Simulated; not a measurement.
C₁₀H₂₄HfO₆⁻, relaxed as a doublet with UKS PBE-D4/def2-SVP, starting from the PBE-D4/def2-SVP geometry of the neutral singlet. Force threshold 0.03 eV/Å.

In the def2 sets Hf takes a core potential; there is no spin–orbit coupling. The highest occupied level of the relaxed charge -1 doublet lies above zero (up to 2.57 eV). By energy differences it is unbound by 1.26 eV (each at its own geometry, against the charge 0 singlet, at PBE0-D4/def2-TZVP) and held by the finite basis. The name describes the singlet; other states may take another shape.

Start:

```xyz
41

Hf    0.150    0.833   -0.402
O     2.039    1.281   -0.281
C     3.331    1.653    0.085
C     4.000    0.605    0.975
H     3.948    1.814   -0.833
H     3.302    2.635    0.619
H     5.031    0.915    1.243
H     3.425    0.461    1.913
H     4.055   -0.373    0.454
O     0.036   -0.630    1.004
C     0.457   -0.703    2.339
C    -0.631   -1.284    3.241
H     1.374   -1.340    2.420
H     0.752    0.303    2.734
H    -0.282   -1.372    4.291
H    -1.534   -0.639    3.233
H    -0.932   -2.293    2.890
O    -0.236    1.151   -2.379
C     0.216    0.357   -3.422
C    -0.027   -1.112   -3.074
O     0.308   -1.241   -1.683
C     0.364   -2.583   -1.208
H     1.312    0.504   -3.608
H    -0.302    0.584   -4.386
H     0.600   -1.802   -3.683
H    -1.098   -1.397   -3.210
H    -0.579   -3.124   -1.450
H     1.219   -3.125   -1.669
H     0.478   -2.511   -0.112
O    -0.632    2.431    0.529
C    -1.993    2.728    0.612
C    -2.792    1.435    0.741
O    -2.290    0.560   -0.281
C    -2.887   -0.729   -0.282
H    -2.340    3.283   -0.295
H    -2.220    3.375    1.494
H    -3.886    1.596    0.596
H    -2.629    0.962    1.738
H    -2.643   -1.281    0.652
H    -3.990   -0.648   -0.399
H    -2.474   -1.282   -1.146
```

```
step  energy (eV)  largest force component (eV/Å)  SCF passes
   1  -24311.8517                           0.615          30
   2  -24311.9827                           0.684          36
   3  -24312.1149                           0.505          38
   4  -24312.1992                           0.410          31
   5  -24312.2636                           0.342          25
   6  -24312.3003                           0.195          25
   7  -24312.3136                           0.158          26
   8  -24312.3250                           0.145          25
   9  -24312.3338                           0.227          25
  10  -24312.3431                           0.203          21
  11  -24312.3535                           0.092          24
  12  -24312.3577                           0.094          20
  13  -24312.3606                           0.143          24
  14  -24312.3626                           0.098          25
  15  -24312.3640                           0.050          25
  16  -24312.3642                           0.033          23
  17  -24312.3645                           0.013          23
```

Force components are those of the run's own axes.

End:

```xyz
41

Hf   -0.019    0.470   -0.577
O     2.000    0.491   -0.289
C     2.838    1.422    0.306
C     3.832    0.757    1.267
H     3.428    1.983   -0.471
H     2.264    2.205    0.869
H     4.529    1.500    1.715
H     3.291    0.242    2.088
H     4.431   -0.009    0.730
O    -0.291   -0.774    1.071
C     0.368   -0.781    2.288
C    -0.503   -1.393    3.394
H     1.330   -1.364    2.238
H     0.673    0.250    2.621
H     0.026   -1.422    4.372
H    -1.437   -0.803    3.520
H    -0.800   -2.428    3.123
O    -0.226    1.026   -2.561
C     0.129    0.269   -3.658
C     0.164   -1.223   -3.308
O     0.849   -1.329   -2.059
C     0.914   -2.649   -1.552
H     1.141    0.562   -4.051
H    -0.583    0.388   -4.522
H     0.705   -1.828   -4.083
H    -0.877   -1.615   -3.172
H    -0.117   -3.050   -1.383
H     1.474   -3.308   -2.261
H     1.446   -2.602   -0.584
O    -0.436    2.286    0.299
C    -1.700    2.822    0.489
C    -2.700    1.707    0.786
O    -2.470    0.701   -0.204
C    -3.261   -0.463   -0.007
H    -2.056    3.385   -0.417
H    -1.733    3.551    1.342
H    -3.762    2.054    0.739
H    -2.513    1.272    1.799
H    -3.030   -0.929    0.978
H    -4.349   -0.202   -0.063
H    -2.968   -1.170   -0.813
```

By distances, no bond broke or formed. The bond that changes most is Hf1–O2, from 1.94 to 2.04 Å (atoms count from 1).

No frequencies were taken in this run, so the end may be a saddle point.

Hardware: 2 threads of AMD EPYC 7R13 on a shared host and a share (18 GiB) of an NVIDIA H100 80GB HBM3. Wall time 74 s, peak host memory 1.1 GiB.
